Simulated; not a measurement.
Reaction (ligand exchange at the Si–O bond): `C[Si](O)(O)S` + H–F → `C[Si](O)(F)S` + H₂O

Program: an electronic-structure code. Geometries: PBE0-D4/def2-TZVP. ΔE: electronic, gas phase. CCSD(T)/CBS adds triple-zeta CCSD(T) − MP2 to the extrapolated MP2 energy (def2 sets, frozen cores). This one scheme is used for every species. DFT in def2-TZVPP. HSE06 is defined as in plane-wave codes. Each species was taken in one conformer, which may not be the lowest.

```
             level  ΔE (kJ/mol)  difference from CCSD(T)/CBS
           PBE0-D4        -37.4                          1.5
          HSE06-D4        -37.2                          1.7
          PBE-QIDH        -37.5                          1.4
            r2SCAN        -41.3                         -2.4
         CAM-B3LYP        -44.3                         -5.4
      MP2/def2-SVP        -41.6                         -2.7
     HF/def2-TZVPP        -45.7                         -6.8
SCS-MP2/def2-TZVPP        -38.4                          0.5
      HF/CBS(def2)        -47.0                         -8.1
    CCSD/CBS(def2)        -40.4                         -1.5
       CCSD(T)/CBS        -38.9                            0
```

Largest T1 diagnostic among the species: 0.011.

At CCSD(T), def2-SVP lies −4.4 kJ/mol from the extrapolated value and def2-TZVPP +1.2 kJ/mol. Leaving LDA and LC-ωPBE aside and taking each functional with its dispersion term where it has one, the values, not all of them listed here, spread over 8.3 kJ/mol, from B97M-V to revPBE-D4. LDA lies +4.6 kJ/mol from PBE without D4. In def2-TZVPP, CCSD(T) changes the Hartree–Fock value by +8.0 kJ/mol (the triples alone add +1.5 kJ/mol) and MP2 changes it by +10.1 kJ/mol.

CCSD(T)/CBS has its own doubt, a few kJ/mol and more with outer-core shells, so smaller differences from it don't rank the levels.

Wall times of runs on species here (2 to 11 atoms): revPBE-D4/def2-TZVPP single point (4 runs), 0.15 to 1.9 s each; PBE0-D4/def2-TZVPP single point (4 runs), 0.15 to 3.1 s each; CCSD(T)/def2-SVP single point (4 runs), 0.15 to 4.2 s each; B97M-V/def2-TZVPP single point (4 runs), 0.45 to 9 s each; PBE0-D4/def2-TZVP relaxation (4 runs), 0.76 to 33 s each; PBE0-D4/def2-TZVP vibrational analysis (4 runs), 0.8 s to 2.2 min each. They ran on 2 to 4 threads of Arm Neoverse V1 or Intel Xeon Platinum 8488C (where recorded). Some hosts were shared, and the program was a development build.
